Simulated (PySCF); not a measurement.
HAlF2S (SMILES [F][Al]([F])[SH]), singlet, geometry from GFN2-xTB (such geometries of metal compounds can be far from the true shape); DF-MP2/def2-SVP (PySCF).

A correct input:

PySCF was given this input:
```python
from pyscf import gto, scf, mp

mol = gto.Mole()
mol.atom = '''
    Al   -0.325921    0.268922   -0.159551
    F    -1.821910   -0.093130   -0.731700
    F     0.111525    1.857530   -0.141037
    S     1.102871   -1.196355    0.568634
    H     1.984510   -0.233909    0.830653
'''
mol.basis = 'def2-svp'
mol.charge = 0
mol.spin = 0
mol.verbose = 4
mol.build()

mf = scf.RHF(mol)
mf = mf.density_fit(auxbasis='def2-universal-jkfit')
mf.kernel()

pt = mp.MP2(mf, frozen=12)
pt.kernel()
print('E(MP2) = %.10f' % pt.e_tot)
```

It converges to -839.30514 Eh.

Edit:
```diff
-pt = mp.MP2(mf, frozen=12)
-pt.kernel()
+pt = mp.MP2(mf)
+pt.kernel(12)
 print('E(MP2) = %.10f' % pt.e_tot)
```

### Question
What does the program do after this edit?

### Answer
The core count was passed to kernel() in place of the constructor. The run ends without an error, but with the wrong result: -839.32829 Eh against -839.30514 Eh for the correct input (-14.53 kcal/mol). Signs: MP2 correlation energy -0.5828 Eh in place of -0.5597 Eh.

Edit:
```diff
-pt = mp.MP2(mf, frozen=12)
+pt = mp.MP2(mf)
 pt.kernel()
```

### Question
What happens when this is run?

### Answer
frozen was left out, so core electrons are correlated in a valence basis. The run ends without an error, but with the wrong result: -839.32829 Eh against -839.30514 Eh for the correct input (-14.53 kcal/mol). Signs: MP2 correlation energy -0.5828 Eh in place of -0.5597 Eh.

Edit:
```diff
-pt = mp.MP2(mf, frozen=12)
+pt = mp.MP2(mf)
 pt.kernel()
+pt.frozen = 12
 print('E(MP2) = %.10f' % pt.e_tot)
```

### Question
What does the program do after this edit?

### Answer
frozen was set behind kernel(). The run ends without an error, but with the wrong result: -839.32829 Eh against -839.30514 Eh for the correct input (-14.53 kcal/mol). Signs: MP2 correlation energy -0.5828 Eh in place of -0.5597 Eh.

Edit:
```diff
 pt.kernel()
-print('E(MP2) = %.10f' % pt.e_tot)
+print('E(MP2) = %.10f' % pt.e_corr)
```

### Question
Predict the outcome of the edited job.

### Answer
pt.e_corr was printed as the total energy. The run ends without an error and prints the correlation energy, -0.55969 Eh, under the name of the total, which is -839.30514 Eh.
